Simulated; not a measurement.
Results of a calculation; reference values are marked as such.
Cf II, 97 electrons, occupied as [Rn] 5f9 7s1 7p1 (not the ground configuration).

Code: a radial shooting solver on a logarithmic mesh with Libxc functionals. Model: scalar-relativistic Kohn-Sham, LDA (Slater exchange, Perdew-Wang correlation), spin-polarised, spherical densities, finite nucleus; open shells are filled with parallel spins first (spin-orbit coupling, left out, can overturn this in heavy ions); Fermi nuclear charge, rms radius 5.84 fm (estimated from 0.836 A^(1/3) + 0.57 fm).

Energy parts (eV):
| part | energy |
|---|---|
| total | -895164.24 |
| kinetic | 1081673.99 |
| electron-nucleus | -2291896.13 |
| Hartree | 329037.02 |
| exchange-correlation | -13979.12 |

Orbitals (lengths in bohr, moments of r in powers of bohr; <r^-3> diverges for s and p1/2; r(90%) holds 90 % of the orbital's charge):
| orbital | occ. | eigenvalue (eV) | r(90%) | <r^4> | <r^-3> | <1/r> |
|---|---|---|---|---|---|---|
| 1s up | 1 | -135402.7 | 0.0231 | 1.392e-07 | - | 137.9 |
| 1s down | 1 | -135402.7 | 0.0231 | 1.392e-07 | - | 137.9 |
| 2s up | 1 | -25964.70 | 0.0815 | 0.00001844 | - | 32.56 |
| 2s down | 1 | -25964.65 | 0.0815 | 0.00001844 | - | 32.56 |
| 2p up | 3 | -21078.00 | 0.0809 | 0.00001796 | 62400 | 26.20 |
| 2p down | 3 | -21077.95 | 0.0809 | 0.00001795 | 62400 | 26.20 |
| 3s up | 1 | -6697.406 | 0.198 | 0.0006486 | - | 11.93 |
| 3s down | 1 | -6696.747 | 0.198 | 0.0006486 | - | 11.93 |
| 3p up | 3 | -5360.517 | 0.210 | 0.0008132 | 15520 | 10.16 |
| 3p down | 3 | -5359.828 | 0.210 | 0.0008131 | 15520 | 10.16 |
| 3d up | 5 | -4307.749 | 0.198 | 0.0006334 | 1622 | 9.354 |
| 3d down | 5 | -4307.186 | 0.198 | 0.0006333 | 1622 | 9.354 |
| 4s up | 1 | -1777.293 | 0.413 | 0.01269 | - | 5.228 |
| 4s down | 1 | -1776.800 | 0.413 | 0.01269 | - | 5.227 |
| 4p up | 3 | -1341.514 | 0.453 | 0.01823 | 4221 | 4.518 |
| 4p down | 3 | -1341.053 | 0.453 | 0.01821 | 4220 | 4.518 |
| 4d up | 5 | -941.0991 | 0.479 | 0.02247 | 407.1 | 4.078 |
| 4d down | 5 | -940.5916 | 0.479 | 0.02243 | 407.1 | 4.079 |
| 4f up | 7 | -530.7830 | 0.485 | 0.02340 | 93.38 | 3.741 |
| 4f down | 7 | -530.0842 | 0.485 | 0.02333 | 93.39 | 3.742 |
| 5s up | 1 | -417.3133 | 0.830 | 0.2104 | - | 2.411 |
| 5s down | 1 | -415.2298 | 0.829 | 0.2092 | - | 2.416 |
| 5p up | 3 | -278.1217 | 0.947 | 0.3544 | 1076 | 2.057 |
| 5p down | 3 | -275.5574 | 0.946 | 0.3522 | 1082 | 2.062 |
| 5d up | 5 | -142.3930 | 1.12 | 0.6875 | 86.68 | 1.725 |
| 5d down | 5 | -139.4620 | 1.12 | 0.6858 | 87.22 | 1.729 |
| 6s up | 1 | -70.8293 | 1.82 | 4.886 | - | 1.033 |
| 6s down | 1 | -68.2114 | 1.84 | 5.019 | - | 1.025 |
| 6p up | 3 | -37.5595 | 2.32 | 12.66 | 172.1 | 0.8062 |
| 6p down | 3 | -35.5468 | 2.34 | 13.10 | 166.6 | 0.7969 |
| 5f up | 7 | -19.1504 | 1.79 | 5.028 | 10.33 | 1.178 |
| 5f down | 2 | -16.2975 | 1.84 | 5.598 | 10.16 | 1.166 |
| 7s up | 1 | -12.5088 | 4.72 | 213.7 | - | 0.3803 |
| 7s down | 0 | -11.0321 | 4.83 | 233.2 | - | 0.3770 |
| 7p up | 1 | -7.2081 | 6.29 | 673.4 | 18.94 | 0.2823 |
| 7p down | 0 | -5.9775 | 6.76 | 888.0 | 16.40 | 0.2667 |

The highest occupied level is 7p up at -7.208 eV. The configuration is held as typed, so some empty levels lie below it. The electron density at the nucleus is 1.144e+07 e/bohr^3 (large components only). The density falls to 0.001 e/bohr^3 at r = 5.02 bohr. Summed over all electrons, <r^2> = 83.55 bohr^2, which gives a Langevin (diamagnetic) susceptibility term of -66.2 x 10^-6 cm^3/mol. The spin density at the nucleus is 329.6 e/bohr^3 (1s 0.8, 2s -3.8, 3s -17.1, 4s 12.3, 5s -63.4, 6s 51.9, 7s 349.0). Spin moment in Bohr magnetons: 7.

The calculation behind this took 0.39 s of wall time on one thread (processor not recorded).
